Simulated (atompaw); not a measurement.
# PBE PAW (atompaw) dataset for osmium, scalar-relativistic all-electron reference.

* Element: osmium
* Generator: atompaw 4.2.0.5
* Type: PAW
* Functional: PBE
* Relativity: scalar-relativistic
* Frozen core: [Kr] 4d10
* Valence charge: 30
* Reference configuration: 4f14 5s2 5p6 5d5 6s0 6p0 (charge +3)
* Partial waves: 5s (bound): rc 1.25 bohr; 6s (bound, empty): rc 2.50 bohr; 5p (bound): rc 1.30 bohr; 6p (bound, empty): rc 2.15 bohr; 5d (bound): rc 2.50 bohr; 5d channel at -2.2 Ry: rc 2.50 bohr; 4f (bound): rc 0.65 bohr; 4f channel at -3.05 Ry: rc 0.65 bohr
* Local potential: bessel scheme, radius 2.00 bohr
* Core correction: smooth core density matched at 2.15 bohr
* Augmentation charge: besselshape compensation charge, radius 1.12 bohr; PAW radius 2.50 bohr; waves and projectors: custom rrkj vanderbiltortho

What the tests gave:

```
Ghost test                                               : no extra level below or beside the all-electron valence levels (s, p, d, f tested) (spherical-Bessel basis up to 400 Ry, 20 bohr box)
Lowest eigenvalue of the overlap operator                : 0.33 (s channel)
Overlap eigenvalues printed by atompaw (projector basis) : 0.0248, 0.159, 0.443, 1.72, 9.6, 96.3, 116, 258
Share of each valence orbital outside the PAW sphere     : 5s 0 %, 6s 45 %, 5p 0 %, 6p 69 %, 5d 9 %, 4f 0 %
```

Generation and tests took about 22 s on one core of a shared server CPU.
